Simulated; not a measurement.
Pa XXXVI, 56 electrons, occupied as [Kr] 4d10 4f10 (the NIST ground configuration). Calculated with a radial shooting solver on a logarithmic mesh with Libxc functionals: scalar-relativistic Kohn-Sham, SCAN, spin-polarised, spherical densities, finite nucleus; open shells are filled with parallel spins first (spin-orbit coupling, left out, can overturn this in heavy ions); meta-GGA in the generalised Kohn-Sham scheme; Fermi nuclear charge, rms radius 5.6995 fm.

Unscreened Slater integrals over Kohn-Sham orbitals (eV). They are taken over the spin-up orbitals.

\begin{tabular}{lr}
integral & value \\ \hline
F0(4f,4f) & 74.625 \\
F2(4f,4f) & 39.371 \\
F4(4f,4f) & 25.650 \\
F6(4f,4f) & 18.752 \\
F0(4f,4d) & 71.951 \\
F2(4f,4d) & 35.984 \\
F4(4f,4d) & 23.396 \\
G1(4f,4d) & 38.123 \\
G3(4f,4d) & 25.900 \\
G5(4f,4d) & 18.908 \\
F0(4f,4p) & 72.674 \\
F2(4f,4p) & 36.879 \\
G2(4f,4p) & 30.183 \\
G4(4f,4p) & 21.887 \\
F0(4d,4d) & 70.627 \\
F2(4d,4d) & 36.096 \\
F4(4d,4d) & 24.489 \\
F0(4d,4p) & 71.218 \\
F2(4d,4p) & 36.626 \\
G1(4d,4p) & 45.933 \\
G3(4d,4p) & 29.250 \\
F0(4p,4p) & 71.985 \\
F2(4p,4p) & 37.604 \\
\end{tabular}

Derived for the open shells (J is the average intra-shell exchange parameter used in DFT+U). 4f: F4/F2 = 0.651, F6/F2 = 0.476, J = (286 F2 + 195 F4 + 250 F6)/6435 = 3.256 eV.

Time and hardware: the run behind this took 0.17 s on one thread (processor not recorded).
